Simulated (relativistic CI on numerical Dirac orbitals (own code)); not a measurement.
## Th³⁺: resonant inelastic scattering at the N4,5 edge

Computed with this model: Dirac-Coulomb-Breit CI, KLI orbitals optimised for each configuration, model QED (radiative potential, 1s self-energy scaled to tabulated hydrogen-like ionisation energies), valence Slater integrals scaled by 0.8, Kramers-Heisenberg scattering through one core-hole configuration in a parametric crystal field; configurations [Rn] 5f → [Kr] 4d9 4f14 5s2 5p6 5d10 5f2 6s2 6p6; 10 K; core-hole width 4.5 eV; summed over polarisations. Incident energies are the highest absorption maxima for each field (at most a few, so the weaker spin-orbit partner edge can be absent), on the computed scale of the free ion. Intensities are in per cent of the strongest line above 0.02 eV; levels within 1 cm⁻¹ are merged; final levels count from the ground level, the first row holds all elastic scattering, lines under 0.4 are left out and each table stops after 24 rows. The scale of the Slater integrals is a model choice and moves the terms in proportion.

Field parameters in Wybourne normalisation; cubic f-shell fields have B⁴₄ = √(5/14) B⁴₀ and B⁶₄ = −√(7/2) B⁶₀. The field is a parameter set, without covalency.

S is read from ⟨S²⟩ = S(S + 1).

Oh, B40 = -2020, B60 = 790 cm⁻¹:

| Final level (eV) | Degeneracy | Irrep | S | 679.6 eV | 716.4 eV |
| --- | --- | --- | --- | --- | --- |
| 0.000 | 4 | Γ8 | 0.50 | 6945.6 | 1590.8 |
| 0.058 | 2 | Γ7 | 0.50 | 37.7 | 100.0 |
| 0.475 | 4 | Γ8 | 0.50 | 23.6 | 3.1 |
| 0.477 | 2 | Γ6 | 0.50 | 9.5 | 1.8 |
| 0.586 | 2 | Γ7 | 0.50 | 15.0 | 3.1 |

D3h, B20 = 60, B40 = -580, B60 = 190, B66 = 1230 cm⁻¹:

```
Final level (eV)  Degeneracy     S  679.7 eV  716.4 eV
           0.000           2  0.50    8392.9    1929.9
           0.006           2  0.50      19.7      31.9
           0.022           2  0.50      40.3     100.0
           0.470           2  0.50      30.4       6.1
           0.481           2  0.50       2.7       0.1
           0.488           2  0.50      10.6       0.8
           0.512           2  0.50      18.7       2.4
```

For the first field the strongest loss at the lowest incident energy is the level at 0.06 eV (S = 0.50, against 0.50 in the thermal ground state).
